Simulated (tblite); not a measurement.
Species: C8H11BO.
Numbering: `[cH:1]1[cH:2][o:3][c:4]([B:5]2[CH2:6][CH2:7][CH2:8][CH2:9]2)[cH:10]1` (hydrogens: H11 on C1; H12 on C2; H13, H14 on C6; H15, H16 on C7; H17, H18 on C8; H19, H20 on C9; H21 on C10)

Cartesian coordinates in Å at the GFN2-xTB level; atoms count from 1:
```
atom  x, y, z in Å
C1     3.4954   -0.7303    0.2790
C2     3.4338    0.5913   -0.0641
O3     2.1736    0.9917   -0.2003
C4     1.3583   -0.0734    0.0532
B5    -0.1619    0.0614   -0.0191
C6    -0.9818    1.3567   -0.4007
C7    -2.4327    1.0097   -0.0289
C8    -2.5471   -0.5018   -0.2341
C9    -1.2165   -1.0788    0.2770
C10    2.1594   -1.1597    0.3541
H11    4.3798   -1.3093    0.4521
H12    4.2070    1.3168   -0.2319
H13   -0.6550    2.2898    0.0580
H14   -0.9139    1.5147   -1.4813
H15   -3.1656    1.5609   -0.6194
H16   -2.6016    1.2453    1.0241
H17   -3.4153   -0.9208    0.2762
H18   -2.6464   -0.7152   -1.3004
H19   -1.0093   -2.0590   -0.1517
H20   -1.2830   -1.2295    1.3586
H21    1.8138   -2.1436    0.5991
```

Computed values, GFN2-xTB/tblite, gas phase, harmonic and unscaled. The method is semi-empirical: single wavenumbers can be off by several per cent or more. One conformer, not necessarily the lowest.

Harmonic wavenumbers (cm⁻¹): 60.2, 67.9, 98.0, 161.4, 227.1, 316.4, 347.9, 355.8, 557.8, 574.1, 589.6, 645.3, 733.1, 786.4, 807.8, 829.2, 856.6, 859.3, 863.3, 879.3, 927.0, 955.4, 996.5, 1005.8, 1044.1, 1049.5, 1094.8, 1098.1, 1114.3, 1131.8, 1151.6, 1201.0, 1207.0, 1218.4, 1249.4, 1257.1, 1296.7, 1315.3, 1327.5, 1378.9, 1420.7, 1457.3, 1460.4, 1495.7, 1505.8, 1541.9, 2943.3, 2946.2, 2963.6, 2978.3, 2983.5, 2990.4, 2999.9, 3001.4, 3153.4, 3175.7, 3185.8.

A = 3821, B = 745.2, C = 637.1 MHz; mass 134.090 u (most abundant isotopes); point group C1, symmetry number 1.

Problem. What is the zero-point energy?

Solution. ½Σν̃ = 37920 cm⁻¹ = 108.42 kcal/mol.

Problem. Entropy at 400 K, 1 bar (ideal gas, RRHO, classical rotation)?

Solution. Translation 42.08, rotation 30.44, vibration 35.18: S = 107.7 cal/(mol K).

Problem. And Cp and H(400 K) − H(0)?

Solution. Cp = 49.63 cal/(mol K), of which vibrations give 41.68 (their classical limit is 57 R = 113.3); H(400 K) − H(0) = 10.77 kcal/mol without the zero-point energy, 7.59 from vibrations.

Problem. How do the functions run with temperature in this model?

Solution. 
| T (K) | S (cal/(mol K)) | Cp (cal/(mol K)) | H − H(0) (kcal/mol) | G − H(0) (kcal/mol) | ln q(vib) |
| --- | --- | --- | --- | --- | --- |
| 150 | 76.3 | 20.7 | 2.16 | -9.28 | 2.55 |
| 250 | 89.1 | 31.0 | 4.71 | -17.55 | 4.72 |
| 298.15 | 95.0 | 37.0 | 6.35 | -21.99 | 5.79 |
| 600 | 131.8 | 69.0 | 22.77 | -56.29 | 13.09 |
| 900 | 163.4 | 86.7 | 46.38 | -100.71 | 20.57 |

q(vib) and H(0) count from the zero-point level.

Problem. Which modes carry the vibrational entropy at 400 K?

Solution. 60.2 cm⁻¹: 5.03; 67.9 cm⁻¹: 4.79; 98.0 cm⁻¹: 4.07; 161.4 cm⁻¹: 3.10; 227.1 cm⁻¹: 2.44; 316.4 cm⁻¹: 1.83 cal/(mol K); the other 51 give 13.92 together.

Hindered rotation and anharmonicity are outside this model. Other conformers, if any are populated, would add a mixing term that is left out. The structure is chiral; the term R ln 2 for an equal mix with its mirror image is left out.

The run took 0.71 s on one thread, Arm Neoverse V2 (aarch64), shared host. This covers the Hessian and the dipole derivatives.
